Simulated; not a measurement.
The radon ion Rn2+, configuration [Xe] 4f14 5d10 6p6 (not the ground configuration).

Method: scalar-relativistic Kohn-Sham, LDA (Slater exchange, Perdew-Wang correlation), spin-unpolarised, spherical densities, point nucleus; computed with a radial shooting solver on a logarithmic mesh with Libxc functionals.

Energy parts (Ry):
total: -47083.9927
kinetic: 54023.0227
electron-nucleus: -118051.4097
Hartree: 17757.5186
exchange-correlation: -813.1243

Orbitals (lengths in bohr, moments of r in powers of bohr; r(90%) holds 90 % of the orbital's charge):
1s: occ. 2; eigenvalue (Ry) -7247.051; r(90%) 0.0277
2s: occ. 2; eigenvalue (Ry) -1321.170; r(90%) 0.0985
2p: occ. 6; eigenvalue (Ry) -1120.517; r(90%) 0.0948
3s: occ. 2; eigenvalue (Ry) -325.3047; r(90%) 0.240
3p: occ. 6; eigenvalue (Ry) -268.6003; r(90%) 0.248
3d: occ. 10; eigenvalue (Ry) -214.3112; r(90%) 0.233
4s: occ. 2; eigenvalue (Ry) -78.81494; r(90%) 0.511
4p: occ. 6; eigenvalue (Ry) -60.25275; r(90%) 0.552
4d: occ. 10; eigenvalue (Ry) -39.89343; r(90%) 0.592
4f: occ. 14; eigenvalue (Ry) -17.68699; r(90%) 0.639
5s: occ. 2; eigenvalue (Ry) -16.55647; r(90%) 1.09
5p: occ. 6; eigenvalue (Ry) -11.11124; r(90%) 1.24
5d: occ. 10; eigenvalue (Ry) -5.09797; r(90%) 1.57
6p: occ. 6; eigenvalue (Ry) -1.95920; r(90%) 3.17

The highest occupied level is 6p at -26.656 eV. The density falls to 0.001 e/bohr^3 at r = 4.08 bohr.

Run on one thread of a shared host, so times are rough (Arm Neoverse N1): 0.21 s of CPU time, 0.21 s wall, 15 iterations on 2587 mesh points.
